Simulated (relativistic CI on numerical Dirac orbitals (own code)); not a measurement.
**Electric-dipole transitions in Sg4+**

Calculated at this level of theory: Dirac-Coulomb-Breit CI, separate exchange-only KLI orbitals for each configuration, model QED, valence Slater integrals scaled by 0.85, P86 correlation energy added to each configuration (own radial code, finite nucleus).

Configuration list (outside the closed core [Xe] 4f14 5d10 5f14 6s2): 6p6 6d2, 6p6 6d 7s, 6p6 7s2, 6p6 6d 7p, 6p6 6d 6f, 6p6 7s 7p, 6p6 6d 6g, 6p6 6d 7d, 6p6 6f2, 6p6 6d 8s, 6p6 6d 8p, 6p6 7s 8s, 6p6 7p2, 6p6 6f 7s, 6p5 6d3, 6p6 6d 8d. Levels of other configurations are missing.

```
λ vac (nm)                 Lower                 Upper   A (s⁻¹)  log gf  S velocity/length
    29.066      6p6 6d2 3P_0 [3]   6p5 6d3 3P°_1 [200]  7.47e+10    0.45               0.62
    29.407      6p6 6d2 3F_3 [2]   6p5 6d3 3D°_2 [196]  2.73e+10    0.25               0.57
    29.421      6p6 6d2 3F_2 [1]   6p5 6d3 3D°_1 [190]  4.11e+10    0.20               0.59
    29.594      6p6 6d2 1D_2 [4]   6p5 6d3 1D°_2 [198]  8.81e+10    0.76               0.64
    29.782      6p6 6d2 3F_3 [2]   6p5 6d3 3F°_3 [195]  3.49e+10    0.51               0.66
    29.786      6p6 6d2 3F_2 [1]   6p5 6d3 3D°_2 [187]  1.98e+10    0.12               0.61
    29.835      6p6 6d2 1D_2 [4]   6p5 6d3 3D°_2 [196]  3.37e+10    0.35               0.62
    29.903      6p6 6d2 3F_4 [5]   6p5 6d3 3D°_3 [197]  2.43e+10    0.36               0.59
    29.935      6p6 6d2 3F_3 [2]   6p5 6d3 3D°_2 [193]  4.53e+10    0.48               0.61
    30.221      6p6 6d2 1D_2 [4]   6p5 6d3 3F°_3 [195]  2.82e+10    0.43               0.68
    30.235      6p6 6d2 1D_2 [4]   6p5 6d3 3P°_1 [194]  6.29e+10    0.41               0.64
    30.393      6p6 6d2 3F_3 [2]   6p5 6d3 1D°_2 [191]  3.46e+10    0.38               0.62
    30.423      6p6 6d2 3F_4 [5]   6p5 6d3 3F°_3 [195]  4.64e+10    0.65               0.63
    30.477      6p6 6d2 3F_2 [1]   6p5 6d3 3F°_2 [184]  8.73e+10    0.78               0.64
    30.720      6p6 6d2 3F_2 [1]   6p5 6d3 3G°_3 [180]  1.07e+11    1.02               0.71
    30.801      6p6 6d2 3F_4 [5]   6p5 6d3 3F°_4 [192]  9.86e+10    1.10               0.66
    30.960      6p6 6d2 3F_2 [1]   6p5 6d3 3D°_1 [178]  3.31e+10    0.15               0.61
    31.289      6p6 6d2 3F_4 [5]   6p5 6d3 1H°_5 [189]  7.22e+10    1.07               0.69
    31.800      6p6 6d2 3F_3 [2]   6p5 6d3 3G°_4 [182]  4.39e+10    0.78               0.71
    31.830      6p6 6d2 3F_3 [2]   6p5 6d3 3G°_3 [180]  1.36e+10    0.16               0.72
    33.028      6p6 6d2 3F_3 [2]   6p5 6d3 3F°_4 [160]  1.49e+10    0.34               0.73
    33.705      6p6 6d2 1G_4 [9]   6p5 6d3 3G°_5 [183]  2.80e+10    0.72               0.73
    46.444    6p6 6d 7s 3D_1 [7]  6p6 6f 7s 3F°_2 [87]  1.93e+10    0.50               0.79
    46.749    6p6 6d 7s 3D_2 [8]  6p6 6f 7s 3F°_3 [88]  1.06e+10    0.39               0.80
    48.536      6p6 6d2 3F_3 [2]  6p6 6d 6f 3G°_4 [61]  1.14e+10    0.56               0.76
    48.613      6p6 6d2 3F_2 [1]  6p6 6d 6f 3G°_3 [46]  1.04e+10    0.41               0.77
    49.097      6p6 6d2 3F_2 [1]  6p6 6d 6f 3F°_3 [44]  8.27e+09    0.32               0.77
    49.145   6p6 6d 7s 1D_2 [13]  6p6 6f 7s 1F°_3 [93]  1.76e+10    0.65               0.73
    49.559      6p6 6d2 1D_2 [4]  6p6 6d 6f 3F°_3 [64]  9.45e+09    0.39               0.79
    49.686   6p6 6d 7s 3D_3 [11]  6p6 6f 7s 3F°_4 [86]  1.84e+10    0.79               0.76
    49.768      6p6 6d2 3F_4 [5]  6p6 6d 6f 3G°_5 [67]  1.70e+10    0.84               0.77
    50.565      6p6 6d2 1G_4 [9]  6p6 6d 6f 1H°_5 [76]  2.60e+10    1.04               0.77
    52.196      6p6 6d2 3F_3 [2]  6p6 6d 6f 3H°_4 [43]  7.81e+09    0.46               0.76
    52.506     6p6 6d2 3P_2 [10]  6p6 6d 6f 3D°_3 [70]  1.08e+10    0.49               0.79
    53.519      6p6 6d2 3F_4 [5]  6p6 6d 6f 3H°_5 [45]  4.97e+09    0.37               0.75
    91.496  6p6 6d 7p 3F°_2 [15]   6p6 6d 7d 3G_3 [34]  4.69e+09    0.61               0.91
    91.554  6p6 6d 7p 3F°_3 [18]   6p6 6d 7d 3F_4 [56]  3.59e+09    0.61               0.89
    92.174      6p6 6d2 1G_4 [9]  6p6 6d 7p 3D°_3 [27]  3.63e+09    0.51               0.61
    94.049      6p6 6d2 3F_4 [5]  6p6 6d 7p 3F°_3 [22]  2.35e+09    0.34               0.57
    101.80   6p6 6d 7s 3D_3 [11]  6p6 6d 7p 3F°_4 [25]  3.44e+09    0.68               0.90
    101.94    6p6 6d 7s 3D_2 [8]  6p6 6d 7p 3F°_3 [22]  2.48e+09    0.43               0.91
    125.78  6p6 6d 7p 3D°_3 [27]   6p6 6d 7d 1G_4 [63]  2.94e+09    0.80               0.85
    128.23  6p6 6d 7p 3D°_2 [21]   6p6 6d 7d 3F_3 [37]  2.81e+09    0.68               0.89
    128.75  6p6 6d 7p 3F°_4 [25]   6p6 6d 7d 3G_5 [57]  3.37e+09    0.96               0.93
    130.13  6p6 6d 7p 3F°_3 [22]   6p6 6d 7d 3G_4 [41]  2.89e+09    0.82               0.90
```

Terms are leading LS components. Brackets give the number of a level in order of energy, since labels repeat. The list gives strong lines, with weight on those to low levels, among the lowest 200 of 256 levels, so that lines to higher ones, which can be the strongest, are missing. Levels whose partners in the same complex of configurations lie outside the list can be far off, and so can their lines. Rates are taken at the computed energies, electric ones in the length gauge. A velocity-to-length ratio far from 1 marks an uncertain rate.

At this charge configurations can still be misplaced by up to about 7 % of their energy. Levels and lines within the n = 5 or 6 shells can be off by up to 10 % or somewhat more, and those that change n by about 2 %, since core polarisation is missing.

LS names give the leading component of a level, which can be under half, so a name can repeat, a term be missing and a line seem to break the LS rules.

Cost: the run behind this took 2.8 s of wall time on one thread (processor not recorded).
